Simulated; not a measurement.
The numbers below are computed, except where a source is named.
All-electron atom: At8+ in [Xe] 4f14 5d9.

Code: a radial shooting solver on a logarithmic mesh with Libxc functionals. Model: scalar-relativistic Kohn-Sham, BLYP, spin-polarised, spherical densities, finite nucleus; open shells are filled with parallel spins first (spin-orbit coupling, left out, can overturn this in heavy ions); Fermi nuclear charge, rms radius 5.5391 fm.

Energy parts (Ry):
| part | energy |
|---|---|
| total | -45690.0290 |
| kinetic | 52165.4938 |
| electron-nucleus | -113833.3681 |
| Hartree | 16794.9145 |
| exchange-correlation | -817.0693 |

Orbitals (lengths in bohr, moments of r in powers of bohr):
orbital,occ.,eigenvalue (Ry),<r^2>,<1/r>,<r>
1s up,1,-7054.166,0.0003253,107.2,0.01529
1s down,1,-7054.166,0.0003253,107.2,0.01529
2s up,1,-1285.630,0.004910,25.21,0.06431
2s down,1,-1285.619,0.004910,25.21,0.06431
2p up,3,-1095.164,0.004236,21.86,0.05882
2p down,3,-1095.155,0.004236,21.86,0.05882
3s up,1,-319.7585,0.03151,9.337,0.1659
3s down,1,-319.7540,0.03151,9.337,0.1659
3p up,3,-265.6937,0.03293,8.374,0.1685
3p down,3,-265.6888,0.03293,8.374,0.1685
3d up,5,-212.9404,0.02731,7.835,0.1528
3d down,5,-212.9323,0.02731,7.834,0.1528
4s up,1,-81.40864,0.1488,4.041,0.3632
4s down,1,-81.39825,0.1488,4.041,0.3633
4p up,3,-63.68835,0.1712,3.614,0.3883
4p down,3,-63.67865,0.1712,3.614,0.3883
4d up,5,-43.92243,0.1901,3.257,0.4061
4d down,5,-43.91117,0.1900,3.257,0.4061
4f up,7,-22.29594,0.2061,2.887,0.4169
4f down,7,-22.28262,0.2059,2.888,0.4167
5s up,1,-21.56955,0.6866,1.753,0.7838
5s down,1,-21.51437,0.6856,1.755,0.7832
5p up,3,-16.38838,0.8742,1.519,0.8828
5p down,3,-16.32445,0.8735,1.521,0.8823
5d up,5,-10.52078,1.279,1.230,1.062
5d down,4,-10.45367,1.281,1.230,1.063
6s up,0,-8.11029,3.015,0.7962,1.650
6s down,0,-8.07202,3.032,0.7933,1.654
6p up,0,-6.63964,3.955,0.6885,1.889
6p down,0,-6.61218,3.980,0.6856,1.895

The highest occupied level is 5d down at -142.23 eV. Spin moment in Bohr magnetons: 1. The electron density at the nucleus is 3.808e+06 e/bohr^3 (large components only). Summed over all electrons, <r^2> = 24.81 bohr^2, which gives a Langevin (diamagnetic) susceptibility term of -19.7 x 10^-6 cm^3/mol. The density falls to 0.001 e/bohr^3 at r = 2.50 bohr. For comparison, the ionisation energy in NIST's Atomic Spectra Database is 149 eV (theoretical). In exact Kohn-Sham theory the highest level is minus the ionisation energy, but local and semilocal functionals leave it too shallow, through self-interaction and a potential that decays too fast; potentials with the right tail come closer.

Time and hardware: the run behind this took 0.29 s of wall time on one thread (processor not recorded).
